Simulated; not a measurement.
The gradient vanishes at this geometry of GaBr3 (point group D3h).

```xyz
4

Ga    -0.0002    -0.0001    -0.0001
Br     2.1645    -0.3500    -0.6389
Br    -0.7994    -0.9726     1.9057
Br    -1.3650     1.3228    -1.2666
```
Charge 0, spin multiplicity 1.

Task: A frequency calculation with B3LYP (VWN5)/def2-TZVP, unrestricted follows. What does it show?

Result: Minimum. Vibrational wavenumbers (cm⁻¹): 80, 80, 109, 219, 338, 338. No other multiplicity that converged ends lower. At this point <S²> = 0.00.
